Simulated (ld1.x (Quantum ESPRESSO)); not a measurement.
## B (Z = 5): TM pseudisation with PBE, scalar-relativistic reference atom.

B, norm-conserving Troullier–Martins (Kleinman–Bylander form), made with ld1.x (Quantum ESPRESSO) 7.5 (PBE, scalar-relativistic). Core [He], reference 2s2 2p1. Waves: 2p (bound): rc 3.50 bohr; 2s (bound): rc 1.20 bohr. Local part: the s channel. Core correction: a·sin(br)/r model core, default radius (core density twice the valence density).

All-electron outer shells of the reference configuration (PBE, scalar-relativistic, ld1.x):

```json
{"shell": "1s", "level (eV)": "-180.59", "outermost node (bohr)": "–", "outermost maximum (bohr)": "0.21"}
{"shell": "2s", "level (eV)": "-9.44", "outermost node (bohr)": "0.46", "outermost maximum (bohr)": "1.52"}
{"shell": "2p", "level (eV)": "-3.61", "outermost node (bohr)": "–", "outermost maximum (bohr)": "1.57"}
```

Question: Does the generator finish with these settings?

Answer: Yes, a potential is produced and its reference levels are reproduced.

Question: Estimate the cutoffs (Ry, on a coarse ladder) from which the occupation-weighted sum of valence levels, in a spherical-Bessel basis at the reference potential, stays within 10 and 1 mRy of its value at 400 Ry.

Answer: 21 Ry and 55 Ry.

Question: What does a ghost test show?

Answer: No extra level below or beside the all-electron valence levels (p, s, d, f tested).

Question: Which valence shell sets the plane-wave cutoff?

Answer: 2s: its level needs 45 Ry to come within 1 mRy, against 12 Ry for 2p.

Question: Tests: 2s2 2p0; 2s1 2p0; 2s2 2p0.5; 2s2 2p1.3; 2s1 2p1; 2s0 2p3; 2s1 2p2. Which has the largest error in its energy relative to the reference configuration, and how large is it?

Answer: 2s1 2p0, with +421 meV (all-electron minus pseudo) on +33.64 eV.

Time and hardware: the calculation behind this took 0.66 s on one thread (processor not recorded).
